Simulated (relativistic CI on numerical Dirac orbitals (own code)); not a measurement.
One change at a time: Mc⁶⁵⁺

Base calculation: Dirac-Coulomb-Breit CI, KLI orbitals optimised for each configuration, model QED (radiative potential, 1s self-energy scaled to tabulated hydrogen-like ionisation energies up to Z = 110 and extrapolated), unscaled Slater integrals.

Configurations in the expansion (outside the closed core [Ar] 3d10): 4s2 4p6 4d10 4f4, 4s2 4p6 4d9 4f5, 4s2 4p6 4d10 4f3 5s, 4s2 4p5 4d10 4f5, 4s2 4p6 4d10 4f2 5s2, 4s2 4p6 4d10 4f3 5p, 4s2 4p6 4d9 4f4 5s, 4s 4p6 4d10 4f5, 4s2 4p6 4d10 4f2 5s 5p, 4s2 4p6 4d10 4f3 5d, 4s2 4p6 4d9 4f3 5s2, 4s2 4p6 4d10 4f2 5s 5d, 4s2 4p6 4d10 4f2 5p2, 4s2 4p6 4d10 4f3 5f, 4s2 4p6 4d10 4f3 5g, 4s2 4p6 4d10 4f2 5p 5d, 4p6 4d10 4f6, 4s2 4p6 4d10 4f3 6s, 4s2 4p5 4d10 4f3 5s2, 4s2 4p6 4d10 4f3 6d. Levels of other configurations are missing.

Variants: (1) valence Slater integrals scaled by 0.9; (2) one mean potential for all configurations; (3) only the first 3 configurations. Shifts of the energy above 4s2 4p6 4d10 4f4 3H_4, in cm⁻¹, for the lowest level and the first level of each name with at least 55 % of one term (blank where a level changes its place among those of its configuration and J or its character, or is not in the variant):

```tsv
Level	Base	Δ(1)	Δ(2)	Δ(3)
4s2 4p6 4d10 4f4 3H_4	0	0	0	0
4s2 4p6 4d10 4f4 3P_0	211483	-19971	+9	+3033
4s2 4p6 4d10 4f4 5I_5	365056	+4390	-255	-573
4s2 4p6 4d10 4f4 5F_1	418564	-665	-247	+453
4s2 4p6 4d10 4f4 5I_6	762772	+4904	-508	-776
4s2 4p6 4d10 4f4 5F_2	831698	-1163	-503	+414
4s2 4p6 4d10 4f4 3M_9	848270	-4875	-518	-855
4s2 4p6 4d10 4f4 3P_1	849368	-2704	-505	+1117
4s2 4p6 4d10 4f4 3L_8	856246	-5023	-519	-505
4s2 4p6 4d10 4f4 1N_10	908468	-11020	-524	-146
4s2 4p6 4d10 4f4 5D_0	985387	-15250	-499	+4149
```

At this charge energies of transitions that change n are usually good to better than 1 %, and those within a shell (Δn = 0) to a few per cent.

Ionisation energy from the two ground configurations alone: base 4415.04 eV.

LS names give the leading component of a level, which can be under half, so a name can repeat, a term be missing and a line seem to break the LS rules.

Timing: 4 timed runs behind this took 3.1 to 15 s of wall time each, on one thread (processor not recorded).
